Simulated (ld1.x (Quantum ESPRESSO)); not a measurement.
## Before and after: PAW potential for radon

radon, PAW, made with ld1.x (Quantum ESPRESSO) 7.5 (PBE, scalar-relativistic). Core [Xe] 4f14, reference 5d10 6s2 6p6. Waves: 6s (bound): rcut 1.40, rcutus 1.95 bohr; 6s channel at -0.45 Ry: rcut 1.40, rcutus 1.95 bohr; 6p (bound): rcut 1.35, rcutus 1.80 bohr; 6p channel at 2.1 Ry: rcut 1.35, rcutus 1.80 bohr; 5d (bound): rcut 1.35, rcutus 1.55 bohr; 5d channel at -2.75 Ry: rcut 1.35, rcutus 1.55 bohr. Local part: all-electron potential smoothed inside 1.55 bohr (lloc = -1). Core correction: Bessel-smoothed model core inside 1.25 bohr. Augmentation charge: BG, radius 1.50 bohr.

Change: waves 5d (bound): rcut 1.35, rcutus 2.20 bohr; 5d channel at -2.75 Ry: rcut 1.35, rcutus 2.20 bohr.

Cutoffs: the cutoffs (Ry, on a coarse ladder) from which the occupation-weighted sum of valence levels, in a spherical-Bessel basis at the reference potential, stays within 10 and 1 mRy of its value at 400 Ry; they do not see the model core or the augmentation charge, which bear on the density cutoff. Errors are all-electron minus pseudo energies relative to the spin-unpolarised reference configuration.

Task: What does the change do?

Result: Both files keep a bound ghost (p, s); the number of tests with a reliable result goes from 7 to 5 (the test run of the changed file stopped, so its transferability is not established); of the 5 tests that both files solve, the error grows in 4 and shrinks in 0 by more than 15 % and 0.3 meV (median size 20.3 → 29.6 meV). More of the atom is replaced by a form fitted at one configuration, so other configurations suffer.

```tsv
quantity	base	changed
cutoffs, loose and tight	70 Ry, 110 Ry	not determined
bound ghosts	s, p	s, p (d not tested, overlap not positive)
tests with a reliable result	7 of 7	5 of 7 (the test run stopped)
error for 5d10 6s2 6p5, meV [ΔE 11.75 eV]	-6.7	-8.0
error for 5d10 6s2 6p4, meV [ΔE 32.13 eV]	-20	-30
error for 5d10 6s2 6p3, meV [ΔE 61.84 eV]	-42	-76
error for 5d10 6s2 6p2, meV [ΔE 101.42 eV]	-75	-165
error for 5d10 6s2 6p5.5, meV [ΔE 4.85 eV]	-2.5	-2.8
lowest overlap eigenvalue by channel	s 0.26, p 0.54, d 0.90	s 0.26, p 0.54, d -1.24
```

Base: ld1.x warns that Blöchl-style (BG) augmentation functions are not a good idea. Changed file: the overlap operator is not positive definite in a basis up to 400 Ry (lowest eigenvalue d -1.24), so the file is unfit for use: the generalised eigenproblem breaks down once the basis is large enough, and its test numbers describe a broken file. ld1.x warns that Blöchl-style (BG) augmentation functions are not a good idea. A true bound ghost makes a file unfit for plane-wave use even where its test errors are small: the radial tests pick states by their node count and pass the ghost by.

Timing: of two timed runs behind this, the shorter took 2.2 s of wall time and the longer 2.3 s, on one thread (processor not recorded).
